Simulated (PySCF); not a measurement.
# Cu(CNMe)(OMe): computed shieldings and shifts

Cu(CNMe)(OMe), C3H6CuNO, point group C1.

Geometry:
```json
{"atom": "Cu1", "x (Å)": "0.160", "y (Å)": "-0.336", "z (Å)": "-0.836"}
{"atom": "C2", "x (Å)": "0.112", "y (Å)": "-0.450", "z (Å)": "0.962"}
{"atom": "N3", "x (Å)": "0.080", "y (Å)": "-0.503", "z (Å)": "2.128"}
{"atom": "C4", "x (Å)": "0.037", "y (Å)": "-0.570", "z (Å)": "3.530"}
{"atom": "H5", "x (Å)": "-0.030", "y (Å)": "-1.619", "z (Å)": "3.854"}
{"atom": "H6", "x (Å)": "-0.840", "y (Å)": "-0.024", "z (Å)": "3.907"}
{"atom": "H7", "x (Å)": "0.947", "y (Å)": "-0.122", "z (Å)": "3.958"}
{"atom": "O8", "x (Å)": "0.228", "y (Å)": "-0.283", "z (Å)": "-2.610"}
{"atom": "C9", "x (Å)": "-0.075", "y (Å)": "0.721", "z (Å)": "-3.490"}
{"atom": "H10", "x (Å)": "-1.089", "y (Å)": "1.167", "z (Å)": "-3.353"}
{"atom": "H11", "x (Å)": "-0.052", "y (Å)": "0.356", "z (Å)": "-4.540"}
{"atom": "H12", "x (Å)": "0.636", "y (Å)": "1.581", "z (Å)": "-3.458"}
```

GIAO calculations in PySCF on the PBE0-D3(BJ)/def2-SVP structure: isolated species, non-relativistic, equivalent atoms averaged; basis pcSseg-1 (pcSseg-2 on Cu).

(1) Give the isotropic shieldings (ppm) with B3LYP, PBE, PBE0.

(2) And the chemical shifts, against references computed in the same way?

(3) Which part of the shielding of Cu1 depends on the functional?

(4) What couplings does PBE/pcJ-1 (pcSseg-1 on Cu) (spin–dipole term only in couplings to heteroatoms) give?

## Answers

(1) 
| atoms | environment | B3LYP | PBE | PBE0 |
| --- | --- | --- | --- | --- |
| Cu1 | Cu bonded to C, O | 764 | 622 | 799 |
| O8 | oxygen bonded to C, Cu | 306.9 | 278.2 | 321.7 |
| N3 | nitrogen bonded to 2 C | 100.7 | 110.6 | 103.5 |
| C2 | carbon bonded to Cu, N | 32.0 | 43.2 | 36.0 |
| C9 | carbon bonded to O, 3 H | 118.1 | 117.8 | 124.6 |
| C4 | carbon bonded to N, 3 H | 153.1 | 153.9 | 158.1 |
| H10/H11/H12 | hydrogen on a carbon bonded to O | 27.34 | 26.95 | 27.31 |
| H5/H6/H7 | hydrogen on a carbon bonded to N | 28.12 | 27.96 | 28.01 |
| HOMO–LUMO gap (eV) | – | 4.18 | 2.55 | 4.61 |

(2) 
```json
{"atoms": "O8", "nucleus, reference": "¹⁷O, H2O", "B3LYP": "27.2", "PBE": "56.5", "PBE0": "12.9"}
{"atoms": "N3", "nucleus, reference": "¹⁵N, NH3", "B3LYP": "162.8", "PBE": "154.5", "PBE0": "162.1"}
{"atoms": "C2", "nucleus, reference": "¹³C, TMS", "B3LYP": "147.2", "PBE": "136.8", "PBE0": "148.4"}
{"atoms": "C9", "nucleus, reference": "¹³C, TMS", "B3LYP": "61.2", "PBE": "62.2", "PBE0": "59.8"}
{"atoms": "C4", "nucleus, reference": "¹³C, TMS", "B3LYP": "26.2", "PBE": "26.2", "PBE0": "26.3"}
{"atoms": "H10/H11/H12", "nucleus, reference": "¹H, TMS", "B3LYP": "4.05", "PBE": "4.24", "PBE0": "3.96"}
{"atoms": "H5/H6/H7", "nucleus, reference": "¹H, TMS", "B3LYP": "3.26", "PBE": "3.24", "PBE0": "3.26"}
```

(3) Diamagnetic: B3LYP 2407, PBE 2406, PBE0 2407 ppm; paramagnetic: B3LYP -1643, PBE -1784, PBE0 -1608 ppm. The diamagnetic part, set mainly by inner electrons, hardly moves; the paramagnetic part goes with low-lying magnetically allowed excitations and carries the spread.

(4) ¹J(C4,H5) = 136.9, ¹J(C9,H10) = 125.8, ¹J(C2,N3) = -30.6, ¹J(O8,C9) = 26.7, ¹J(N3,C4) = -15.3, ²J(H5,H6) = -14.7, ²J(H10,H11) = -10.0, ²J(C2,O8) = -9.3, ²J(O8,H10) = -5.7, ²J(N3,H5) = 2.3, ³J(N3,O8) = 3.2, ³J(C2,H5) = 3.1 Hz (averaged over equivalent pairs; isotopes ¹³C, ¹H, ¹⁵N, ¹⁷O).

Experimental scales use liquid or dissolved standards, which lie at an offset from isolated NH3 (liquid NH3: subtract about 20 ppm) and H2O (liquid H2O: subtract about 36 ppm). Unscaled 15N shifts of sp2 nitrogen come out 20 to 40 ppm too high even then.

Wall time of the runs with 12 atoms in the input: B3LYP/pcSseg-1 Cu:pcSseg-2 NMR shielding, 49 s; PBE0/pcSseg-1 Cu:pcSseg-2 NMR shielding, 83 s; PBE/pcSseg-1 Cu:pcSseg-2 NMR shielding, 89 s; PBE/pcJ-1 Cu:pcSseg-1 indirect spin-spin coupling, 99 s. They ran on one thread of AMD EPYC. This isn't a like-for-like benchmark. The hosts were shared with other jobs.
